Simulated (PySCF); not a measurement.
HS2, SMILES S[S] (connectivity only; charge and spin as stated), charge -1, multiplicity 1. Heavy atoms are numbered as in [S:1][SH:2]. Hydrogens are named by the atom that carries them.

Geometry optimised at B3LYP-D3(BJ)/def2-TZVPD. The multiplicity is an assumed one; other spin states were not compared. The isomer is the one that the SMILES or the coordinates give; other isomers of the formula were not compared.

The numbers are results of M06-2X/def2-TZVPD (PySCF), not measurements.

Mulliken values depend strongly on the basis, most of all with diffuse functions as here. Atomic charges (e), one atom of each kind:

```tsv
atom	meta-Löwdin	Mulliken	IAO
S1	(withheld)	-0.72	-0.81
S2 (SH)	(withheld)	-0.37	-0.23
H on S2	(withheld)	0.10	0.04
```

Q: Complete the blanks. (Estimate from the structure and the level; the computed values follow.)

A: 
- S1, meta-Löwdin: -0.78
- S2 (SH), meta-Löwdin: -0.26
- H on S2, meta-Löwdin: 0.04
